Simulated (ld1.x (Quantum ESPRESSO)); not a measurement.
gold: RRKJ pseudisation with PBE, scalar-relativistic reference atom.

The input file (ld1.x (Quantum ESPRESSO) 7.5):

```
&input
   title='Au', zed=79., rel=1, dft='PBE', iswitch=3,
   config='[Xe] 4f14 5d10 6s1 6p0',
   nld=3, rlderiv=1.70, eminld=-10.0, emaxld=5.0, deld=0.04
 /
 &inputp
   pseudotype=2, tm=.false., lloc=1,
   nlcc=.false.,
   file_pseudopw='Au.UPF', file_wfcaegen='ae.wfc', file_wfcncgen='nc.wfc', file_beta='beta', file_chi='chi'
 /
3
5S  1  0   2.00   0.00  1.20  1.20  0.0
5D  3  2  10.00   0.00  1.55  1.55  0.0
5P  2  1   6.00   0.00  1.45  1.45  0.0
 &test
   configts(1)='5s2 5p6 5d10 6s1 6p0'
 /
```

Command:

```bash
ld1.x < Au.in > Au.out
```

Output (shortened: banner, matrices, multipoles, cross overlaps and the repeated all-electron block are left out):

```
[... start of the log left out ...]
     Exc  =    -724.576625 Ry,    -362.288312 Ha,   -9858.367198 eV

     normalization and overlap integrals

     s(1S/1S) =  1.000000  <r> =   0.0169  <r2> =    0.0004  r(max) =   0.0104
     s(2S/2S) =  1.000000  <r> =   0.0711  <r2> =    0.0060  r(max) =   0.0604
     s(2P/2P) =  1.000000  <r> =   0.0642  <r2> =    0.0050  r(max) =   0.0501
     s(3S/3S) =  1.000000  <r> =   0.1838  <r2> =    0.0386  r(max) =   0.1704
     s(3P/3P) =  1.000000  <r> =   0.1851  <r2> =    0.0397  r(max) =   0.1683
     s(4S/4S) =  1.000000  <r> =   0.4070  <r2> =    0.1869  r(max) =   0.3841
     s(4P/4P) =  1.000000  <r> =   0.4335  <r2> =    0.2136  r(max) =   0.4038
     s(3D/3D) =  1.000000  <r> =   0.1677  <r2> =    0.0329  r(max) =   0.1378
     s(5S/5S) =  1.000000  <r> =   0.9270  <r2> =    0.9644  r(max) =   0.8441
     s(5P/5P) =  1.000000  <r> =   1.0731  <r2> =    1.3040  r(max) =   0.9565
     s(4D/4D) =  1.000000  <r> =   0.4584  <r2> =    0.2428  r(max) =   0.4088
     s(4F/4F) =  1.000000  <r> =   0.4987  <r2> =    0.3015  r(max) =   0.3746
     s(5D/5D) =  1.000000  <r> =   1.6193  <r2> =    3.1846  r(max) =   1.2129
     s(6S/6S) =  1.000000  <r> =   2.8675  <r2> =    9.5123  r(max) =   2.3234
     s(6P/6P) =  1.000000  <r> =   5.0740  <r2> =   31.4105  r(max) =   3.6439

     ------------------------ End of All-electron run ------------------------

     --------------------- Generating NC pseudopotential ---------------------

      Generating local pot.: lloc=1, matching radius rcloc =   1.4500

      Wfc   5S  rcut= 1.198  Estimated cut-off energy=       91.65 Ry
     l=   0 Node at 0.27404914
      This function has    1 nodes for 0 < r <    1.198

 %%%%%%%%%%%%%%%%%%%%%%%%%%%%%%%%%%%%%%%%%%%%%%%%%%%%%%%%%%%%%%%%%%%%%%%%%%%%%%
     Error in routine compute_phi (1):
     phi has nodes before r_c
 %%%%%%%%%%%%%%%%%%%%%%%%%%%%%%%%%%%%%%%%%%%%%%%%%%%%%%%%%%%%%%%%%%%%%%%%%%%%%%

     stopping ...
```

The run stopped because the RRKJ expansion in Bessel functions gave a pseudo-wave with a node inside its radius.

The run took about 0.2 s on one core of a shared server CPU.
